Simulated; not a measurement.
Isolated molecules relaxed with PBE0-D4/def2-TZVP; ΔE leaves out vibrations. CCSD(T)/CBS is the MP2 limit (def2-TZVPP, def2-QZVPP) plus CCSD(T) − MP2 in def2-TZVPP, frozen cores. This one scheme is used for every species. Functionals use def2-TZVPP. For Br outer-core shells are correlated without core-valence functions, which leaves a few kJ/mol of doubt a bond. Scalar relativity is left out up to krypton. Each species was taken in one conformer, which may not be the lowest.

`O=CBBr` + CH₃OH → `COBBr` + `C=O`  (ligand exchange at a B–C bond)

```
 species  r2SCANh energy (Eh)
`O=CBBr`          -2713.48560
   CH₃OH           -115.69984
 `COBBr`          -2714.76600
   `C=O`           -114.47874
```

Q: Work out ΔE.

A: ΔE = (-2714.76600) + (-114.47874) − (-2713.48560) − (-115.69984) = -0.05930 Eh = -155.7 kJ/mol. CCSD(T)/CBS gives -154.0 kJ/mol.

Largest T1 diagnostic among the species: 0.015.

In def2-TZVPP, CCSD(T) changes the Hartree–Fock value by +7.0 kJ/mol (the triples alone add +0.6 kJ/mol) and MP2 changes it by +4.2 kJ/mol. From PBE to PBE0 (25 % exact exchange), in def2-TZVPP and without D4, ΔE moves by −4.0 kJ/mol. At CCSD(T), def2-SVP lies −19.1 kJ/mol from the extrapolated value and def2-TZVPP −2.8 kJ/mol.

Wall times of runs on species here (4 to 8 atoms): PBE0-D4/def2-TZVPP single point (4 runs), 0.35 to 8.5 s each; PBE0-D4/def2-TZVP relaxation (4 runs), 4.1 s to 2.3 min each; MP2/def2-QZVPP single point (2 runs), 9 to 52 s each; CCSD(T)/def2-QZVPP single point (2 runs), 7 to 87 s each. They ran on 2 threads of AMD EPYC 7571 (where recorded). Some hosts were shared with other jobs. The program was a development build.
